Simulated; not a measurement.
Consider the formal exchange of groups at the Si–Si bond: `NC[SiH2][SiH3]` + `BrC1O[SiH2]1` → `[SiH3]C1(Br)O[SiH2]1` + `NC[SiH3]`.

Computed with an electronic-structure code on PBE0-D4/def2-TZVP structures; ΔE is electronic, products minus reactants. CCSD(T)/CBS is the MP2 limit (def2-TZVPP, def2-QZVPP) plus CCSD(T) − MP2 in def2-TZVPP, frozen cores. DFT in def2-TZVPP. B3LYP here is the variant with VWN-RPA as its local correlation; programs differ in this. HSE06 is defined as in plane-wave codes. For Br outer-core shells are correlated without core-valence functions, which leaves a few kJ/mol of doubt a bond. Scalar relativity is left out up to krypton. One conformer a species, not always the lowest.

```json
{"level": "LDA (SPW92)", "ΔE (kcal/mol)": "2.1", "difference from CCSD(T)/CBS": "3.1"}
{"level": "PBE-D4", "ΔE (kcal/mol)": "2.4", "difference from CCSD(T)/CBS": "3.4"}
{"level": "revPBE-D4", "ΔE (kcal/mol)": "1.8", "difference from CCSD(T)/CBS": "2.8"}
{"level": "BLYP-D4", "ΔE (kcal/mol)": "-0.5", "difference from CCSD(T)/CBS": "0.5"}
{"level": "r2SCAN-D4", "ΔE (kcal/mol)": "0.8", "difference from CCSD(T)/CBS": "1.8"}
{"level": "B97M-V", "ΔE (kcal/mol)": "1.6", "difference from CCSD(T)/CBS": "2.6"}
{"level": "PBE0-D4", "ΔE (kcal/mol)": "2.2", "difference from CCSD(T)/CBS": "3.2"}
{"level": "B3LYP-D4", "ΔE (kcal/mol)": "-0.3", "difference from CCSD(T)/CBS": "0.7"}
{"level": "r2SCANh-D4", "ΔE (kcal/mol)": "0.9", "difference from CCSD(T)/CBS": "1.9"}
{"level": "HSE06-D4", "ΔE (kcal/mol)": "2.2", "difference from CCSD(T)/CBS": "3.2"}
{"level": "BHLYP-D4", "ΔE (kcal/mol)": "-0.9", "difference from CCSD(T)/CBS": "0.1"}
{"level": "CAM-B3LYP-D4", "ΔE (kcal/mol)": "-0.4", "difference from CCSD(T)/CBS": "0.6"}
{"level": "ωB97X-V", "ΔE (kcal/mol)": "0.5", "difference from CCSD(T)/CBS": "1.5"}
{"level": "ωB97M-V", "ΔE (kcal/mol)": "-1.1", "difference from CCSD(T)/CBS": "-0.1"}
{"level": "B2PLYP", "ΔE (kcal/mol)": "-0.5", "difference from CCSD(T)/CBS": "0.5"}
{"level": "PBE-QIDH", "ΔE (kcal/mol)": "0.6", "difference from CCSD(T)/CBS": "1.6"}
{"level": "PBE", "ΔE (kcal/mol)": "3.2", "difference from CCSD(T)/CBS": "4.2"}
{"level": "revPBE", "ΔE (kcal/mol)": "3.7", "difference from CCSD(T)/CBS": "4.7"}
{"level": "BLYP", "ΔE (kcal/mol)": "1.2", "difference from CCSD(T)/CBS": "2.2"}
{"level": "PBE0", "ΔE (kcal/mol)": "2.9", "difference from CCSD(T)/CBS": "3.9"}
{"level": "B3LYP", "ΔE (kcal/mol)": "1.0", "difference from CCSD(T)/CBS": "2.0"}
{"level": "r2SCANh", "ΔE (kcal/mol)": "1.0", "difference from CCSD(T)/CBS": "2.0"}
{"level": "r2SCAN0", "ΔE (kcal/mol)": "1.2", "difference from CCSD(T)/CBS": "2.2"}
{"level": "BHLYP", "ΔE (kcal/mol)": "0.3", "difference from CCSD(T)/CBS": "1.3"}
{"level": "CAM-B3LYP", "ΔE (kcal/mol)": "0.3", "difference from CCSD(T)/CBS": "1.3"}
{"level": "LC-ωPBE", "ΔE (kcal/mol)": "2.1", "difference from CCSD(T)/CBS": "3.1"}
{"level": "RPA@PBE/def2-TZVPP", "ΔE (kcal/mol)": "-1.1", "difference from CCSD(T)/CBS": "-0.1"}
{"level": "HF/def2-SVP", "ΔE (kcal/mol)": "-0.4", "difference from CCSD(T)/CBS": "0.6"}
{"level": "MP2/def2-SVP", "ΔE (kcal/mol)": "-2.5", "difference from CCSD(T)/CBS": "-1.5"}
{"level": "CCSD/def2-SVP", "ΔE (kcal/mol)": "-0.7", "difference from CCSD(T)/CBS": "0.3"}
{"level": "CCSD(T)/def2-SVP", "ΔE (kcal/mol)": "-1.1", "difference from CCSD(T)/CBS": "-0.1"}
{"level": "HF/def2-TZVPP", "ΔE (kcal/mol)": "-0.2", "difference from CCSD(T)/CBS": "0.8"}
{"level": "MP2/def2-TZVPP", "ΔE (kcal/mol)": "-2.4", "difference from CCSD(T)/CBS": "-1.4"}
{"level": "SCS-MP2/def2-TZVPP", "ΔE (kcal/mol)": "-2.3", "difference from CCSD(T)/CBS": "-1.3"}
{"level": "CCSD(T)/def2-TZVPP", "ΔE (kcal/mol)": "-0.5", "difference from CCSD(T)/CBS": "0.5"}
{"level": "HF/def2-QZVPP", "ΔE (kcal/mol)": "-0.3", "difference from CCSD(T)/CBS": "0.7"}
{"level": "MP2/def2-QZVPP", "ΔE (kcal/mol)": "-2.7", "difference from CCSD(T)/CBS": "-1.7"}
{"level": "SCS-MP2/def2-QZVPP", "ΔE (kcal/mol)": "-2.5", "difference from CCSD(T)/CBS": "-1.5"}
{"level": "HF/CBS(def2)", "ΔE (kcal/mol)": "-0.3", "difference from CCSD(T)/CBS": "0.7"}
{"level": "CCSD/CBS(def2)", "ΔE (kcal/mol)": "-0.6", "difference from CCSD(T)/CBS": "0.4"}
{"level": "CCSD(T)/CBS", "ΔE (kcal/mol)": "-1.0", "difference from CCSD(T)/CBS": "0"}
```

Largest T1 diagnostic among the species: 0.013.

From BLYP to BHLYP (50 % exact exchange), in def2-TZVPP and without D4, ΔE moves by −0.9 kcal/mol. Leaving LDA and LC-ωPBE aside and taking each functional with its dispersion term where it has one, the values spread over 3.4 kcal/mol, from ωB97M-V to PBE-D4. LDA lies −1.1 kcal/mol from PBE without D4.

CCSD(T)/CBS has its own doubt, a few kJ/mol and more with outer-core shells, so smaller differences from it don't rank the levels.

Wall times of runs on species here (7 to 13 atoms): BLYP-D4/def2-TZVPP single point (4 runs), 1.6 to 2.9 s each; LC-wPBE/def2-TZVPP single point (4 runs), 2 to 3.9 s each; CCSD(T)/def2-SVP single point (4 runs), 1.5 to 11 s each; r2SCANh-D4/def2-TZVPP single point (4 runs), 3.5 to 8 s each; MP2/def2-QZVPP single point (4 runs), 14 to 38 s each; PBE0-D4/def2-TZVP vibrational analysis (4 runs), 81 s to 3.7 min each. They ran on 2 to 4 threads of Arm Neoverse V2. The hosts were shared with other jobs. The program was a development build.
